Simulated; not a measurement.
Reactions of C2H6BFSe (`C[Se]B(C)F`).

Gas-phase electronic energies from the program, PBE0-D4/def2-TZVP geometries. CCSD(T)/CBS is the MP2 limit (def2-TZVPP, def2-QZVPP) plus CCSD(T) − MP2 in def2-TZVPP, frozen cores. This one scheme is used for every species. def2 core potentials past Kr. For I, Mg, Se, Ti outer-core shells are correlated without core-valence functions, which leaves a few kJ/mol of doubt a bond. Scalar relativity is left out up to krypton. One conformer a species, not always the lowest.

(1) Order these by ΔE at CCSD(T)/CBS, lowest first. (An estimate is asked.)
A. `C[Se]B(C)F` + `[SH][Mg][SH]` → `C[S][Mg][SH]` + `CB(F)[SeH]`
B. `C[Se]B(C)F` + `N=C(N)O` → `CNC(=N)O` + `C[Se]BF`
C. `C[Se]B(C)F` + HI → `CB(F)I` + `C[SeH]`
D. `C[Se]B(C)F` + `CO[SiH2]S[SiH2]O` → `CO[SiH2]S[SiH2]OC` + `CB(F)[SeH]`
E. `C[Se]B(C)F` + NH₃ → `CB(N)F` + `C[SeH]`
F. `C[Se]B(C)F` + `[CH3][Ti]([Cl])([Cl])[Cl]` → `C[Se][Ti]([Cl])([Cl])[Cl]` + `CB(C)F`
G. `C[Se]B(C)F` + propene → `C=C(C)B(C)F` + `C[SeH]`

Largest T1 diagnostic: 0.025, for `C[Se][Ti]([Cl])([Cl])[Cl]`.

## Answers

(1) F (-0.71 eV), E (-0.54 eV), C (+0.03 eV), A (+0.28 eV), G (+0.55 eV), D (+0.69 eV), B (+0.78 eV).

Wall times of runs on species here: PBE0-D4/def2-TZVP vibrational analysis (15 runs), 3.6 s to 5.4 min each. They ran on 2 to 4 threads of various AMD EPYC, Arm Neoverse and Intel Xeon processors (where recorded), plus one NVIDIA H100 GPU for one of the runs. Some shared hosts and GPUs; development build.
